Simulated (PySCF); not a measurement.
## Computed data sheet: trans-RuI2(CO)4 (`[O+]#[C-]->[Ru]([I])([I])(<-[C-]#[O+])(<-[C-]#[O+])<-[C-]#[O+]`)

trans-RuI2(CO)4, C4I2O4Ru (singlet state).
Structure used (PBE0-D3(BJ)/def2-SVP), in Å, numbered top down from 1:
```xyz
11
C4I2O4Ru angstrom
Ru     0.0084   -0.0077    0.0031
I      0.0607   -0.0043    2.7248
I     -0.0449   -0.0080   -2.7185
C      1.9623   -0.0203   -0.0346
O      3.0936   -0.0274   -0.0565
C     -1.9457    0.0039    0.0345
O     -3.0773    0.0104    0.0496
C      0.0207    1.9465    0.0018
O      0.0308    3.0781    0.0007
C     -0.0025   -1.9626    0.0097
O     -0.0082   -3.0941    0.0163
```

**PBE0-D3(BJ)/def2-SVP geometry optimisation, gas phase, def2 core potentials past Kr (PySCF)**

```
Point group                  : D4h
Rotational constants A, B, C : 0.638, 0.222, 0.222 GHz
```

**CAM-B3LYP/def2-SVPD ground state, ΔSCF and vertical TDDFT (core frozen in the response) (PySCF)**

```
Dipole moment                            : 0.00 D by symmetry (numerical residue 0.01 D)
HOMO energy                              : -8.21 eV
LUMO energy                              : -1.62 eV
HOMO–LUMO gap                            : 6.59 eV
Lowest singlet excitation                : 3.08 eV (403 nm, f = 0.000 summed over 2 states within 0.01 eV)
Lowest triplet excitation (Tamm–Dancoff) : 2.68 eV
Static isotropic polarisability          : 168.7 au
Vertical ionisation energy               : 8.86 eV
Vertical electron affinity               : 1.43 eV
```

PBE0/pcSseg-1 (def2-TZVP on I, def2-TZVP on Ru) ground state and GIAO shieldings (PySCF):

```
Lowest Mulliken atomic charge                       : -0.88 e on Ru1
Highest Mulliken atomic charge                      : +0.47 e on C4/C6/C8/C10
13C chemical shifts (computed TMS as zero) by class : 212.3 (C4/C6/C8/C10) ppm
Mayer bond orders between heavy atoms               : Ru1–I2 0.90, Ru1–I3 0.90, Ru1–C4 0.90, Ru1–C6 0.90, Ru1–C8 0.90, Ru1–C10 0.90, C4–O5 2.32, C6–O7 2.32, C8–O9 2.32, C10–O11 2.32
```

Monoisotopic mass from the formula: 467.6930 u.

Point group D4h forbids a permanent dipole, so the rigid molecule has no electric-dipole pure rotational spectrum. The largest Löwdin shares of the LUMO are 0.45 on Ru1, 0.23 on I3 and 0.23 on I2. From the two ΔSCF values, the fundamental gap I − A is 7.43 eV and the Mulliken electronegativity (I + A)/2 is 5.15 eV. −ε(LUMO) is 1.62 eV against a ΔSCF electron affinity of 1.43 eV. The principal polarisabilities are 148.3, 148.3 and 209.6 au; their mean is the isotropic value. The polarisability is 25.01 Å³ as a volume (1 au = 0.148185 Å³). With B = h/(8π²I), that is 505.379 GHz u Å² over I, the principal moments of inertia are 792.7, 2277.0 and 2277.2 u Å² (most abundant isotopes).

Atoms past krypton carry effective core potentials; spin–orbit coupling is left out. Atoms bound to Ru lack the heavy atom's spin–orbit term in their shielding, so their NMR values are less reliable.

For the geometry optimisation (PBE0-D3(BJ)/def2-SVP), on Arm Neoverse V1, one thread, no GPU, shared host with 32 logical CPUs at a one-minute load of 35, this took 6.4 min of wall time and 1.1 GiB of memory at its peak.
